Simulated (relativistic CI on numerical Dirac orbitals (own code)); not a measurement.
These numbers are calculated, not measured: Dirac-Coulomb-Breit CI, KLI orbitals optimised for each configuration, model QED (radiative potential, 1s self-energy scaled to tabulated hydrogen-like ionisation energies up to Z = 110 and extrapolated), valence Slater integrals scaled by 0.85, P86 correlation energy added to each configuration (own radial code, finite nucleus).

CI space (outside the closed core [Rn] 5f14): 6d10 7s2, 6d10 7s 7p, 6d10 7s 7d, 6d9 7s2 7p, 6d10 7s 7f, 6d9 7s2 6f, 6d10 7s 8s, 6d10 7s 8p, 6d10 7s 6f, 6d9 7s2 8s, 6d10 7p 7d, 6d10 7s 9s, 6d9 7s2 7d, 6d9 7s2 8p, 6d10 7s 8d, 6d10 7s 9p, 6d10 7s 5g, 6d10 7s 10s, 6d9 7s2 9s, 6d10 7s 9d, 6d10 7s 8f, 6d9 7s2 8d, 6d9 7s2 9p, 6d10 7p2, 6d9 7p3, 6d9 6f 7p2, 6d10 7d2, 6d9 7p 7d2, 6d9 6f 7d2, 6d10 6f2, 6d9 6f2 7p, 6d9 6f3, 6d10 7f2, 6d9 7p 7f2, 6d9 6f 7f2, 6d10 6f 7p, 6d10 7p 7f, 6d9 7p2 7f, 6d9 6f 7p 7f. Double excitations out of closed p, d and f shells are left out; levels of such configurations are missing from the list, as are those of other unlisted configurations, and high levels can miss mixing partners. These lack a partner that the ground configuration has and come out too high: 6d9 7s2 8s, 6d9 7s2 7d, 6d9 7s2 8p, 6d9 7s2 9s, 6d9 7s2 8d.

Correlation outside the listed configurations is missing or only estimated: errors of thousands of cm⁻¹ between configurations and terms are usual at this charge. Rates and lifetimes follow the computed energies and can be off by large factors. The fine structure of a lone outer electron comes out too small, for d and f at times inverted, and misplaced configurations move strength between like terms.

Outline of the computed level scheme of Mc IV. Lowest level of each configuration: 6d10 7s2 1S_0 at 0.0000 eV; 6d10 7s 7p 3P°_0 at 9.0974 eV; 6d9 7s2 7p 3P°_2 at 13.4411 eV; 6d10 7p2 3P_0 at 23.5746 eV; 6d10 7s 8s 3S_1 at 27.3712 eV; 6d10 7s 7d 1D_2 at 29.0387 eV; 6d10 7s 8p 3P°_0 at 30.7269 eV; 6d10 7s 6f 3F°_4 at 31.6130 eV; 6d9 7s2 8s 3D_3 at 32.2004 eV.

Some strong electric-dipole decays among the lowest 36 levels: 6d9 7s2 7p 1P°_1 → 6d10 7s2 1S_0 (1.4e+10 s⁻¹); 6d9 7s2 7p 3D°_1 → 6d10 7s2 1S_0 (7.9e+09 s⁻¹); 6d10 7p2 1D_2 → 6d10 7s 7p 3P°_1 (7.1e+09 s⁻¹); 6d10 7s 7d 3D_2 → 6d10 7s 7p 3P°_1 (6.8e+09 s⁻¹); 6d10 7s 7d 3D_1 → 6d10 7s 7p 3P°_0 (6.8e+09 s⁻¹); 6d10 7p2 3P_0 → 6d10 7s 7p 3P°_1 (6.1e+09 s⁻¹); 6d10 7p2 3P_1 → 6d10 7s 7p 3P°_0 (4.7e+09 s⁻¹); 6d10 7s 7d 3D_3 → 6d10 7s 7p 3P°_2 (3.9e+09 s⁻¹).

Rates of lines that live on the mixing of spin multiplicities can be off by large factors.

LS names give the leading component of a level, which can be under half, so a name can repeat, a term be missing and a line seem to break the LS rules.

Run time: the calculation behind this took 13 s of wall time on one thread of Arm Neoverse V1. The host was shared, so the time is rough.
